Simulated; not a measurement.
Problem. The mean radii <r> (bohr) of the occupied orbitals of an atom or ion are listed with their occupations. All-electron calculation, Dirac Kohn-Sham, PBE, spin-unpolarised, spherical densities, point nucleus. Program: a radial shooting solver on a logarithmic mesh with Libxc functionals.

orbital  occ.      <r>
1s1/2       2  0.01257
2s1/2       2  0.05193
2p1/2       2  0.04175
2p3/2       4  0.05270
3s1/2       2   0.1356
3p1/2       2   0.1270
3p3/2       4   0.1467
3d3/2       4   0.1261
3d5/2       6   0.1317
4s1/2       2   0.2933
4p1/2       2   0.2909
4p3/2       4   0.3288
4d3/2       4   0.3234
4d5/2       6   0.3344
4f5/2       6   0.3190
4f7/2       8   0.3243
5s1/2       2   0.6015
5p1/2       2   0.6220
5p3/2       4   0.7024
5d3/2       4   0.7746
5d5/2       6   0.8026
6s1/2       2    1.332
6p1/2       2    1.492
6p3/2       4    1.763
5f5/2       6    1.223
7s1/2       1    3.643
5f7/2       3    1.274
6f5/2       1    16.93

Name the element and its charge. Open shells, if any, fill j = l - 1/2 first.

Solution. Z = 97, berkelium, charge 0: Bk in [Rn] 5f9 7s1 6f1. The 1s radius gives Z: for a bare nucleus <r> = (2 gamma + 1)/(2Z) with gamma = sqrt(1 - (Z/c)^2), 0.01244 bohr for Z = 97, and screening makes it slightly larger (0.01257 here). The occupations add up to 97, and the charge is Z minus that.

The calculation behind this took 0.3 s of wall time on one thread (processor not recorded).
